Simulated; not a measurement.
Reactions of `[SiH3][GaH][O][SbH2]`.

Program: an electronic-structure code. Geometries: PBE0-D4/def2-TZVP. ΔE: electronic, gas phase. CCSD(T)/CBS adds triple-zeta CCSD(T) − MP2 to the extrapolated MP2 energy (def2 sets, frozen cores). This one scheme is used for every species. DFT in def2-TZVPP. Elements past krypton have def2 core potentials. For Ga, Sb outer-core shells are correlated without core-valence functions, which leaves a few kJ/mol of doubt a bond. Scalar relativity is left out up to krypton. Each species was taken in one conformer, which may not be the lowest.

```tsv
reaction	ωB97M-V (kJ/mol)	r2SCAN-D4 (kJ/mol)	CCSD(T)/CBS(def2) (kJ/mol)
`[SiH3][GaH][O][SbH2]` → `[GaH2][O][SbH2]` + `[SiH2]`	251	281	261
`[SiH3][GaH][O][SbH2]` + `C=CN[SiH2]Cl` → `C=CN([SiH3])[SiH2]Cl` + `[GaH2][O][SbH2]`	-17	-7	-14
`[SiH3][GaH][O][SbH2]` + `N[SiH](O)Cl` → `N[SiH](Cl)O[SiH3]` + `[GaH2][O][SbH2]`	-82	-75	-78
`[SiH3][GaH][O][SbH2]` + `[SiH3]P` → `[SiH3][PH][GaH][SiH3]` + `[OH][SbH2]`	18	13	16
`[SiH3][GaH][O][SbH2]` + `NN[SiH3]` → `NN([SiH3])[SiH3]` + `[GaH2][O][SbH2]`	-34	-27	-31
```

Largest T1 diagnostic: 0.016, for `[SiH3][GaH][O][SbH2]`.

Wall times of runs on species here: PBE0-D4/def2-TZVP vibrational analysis (11 runs), 0.9 s to 3.8 min each. They ran on 2 to 4 threads of various AMD EPYC, Arm Neoverse and Intel Xeon processors (where recorded), plus one NVIDIA H100 GPU for one of the runs. Some shared hosts and GPUs; development build.
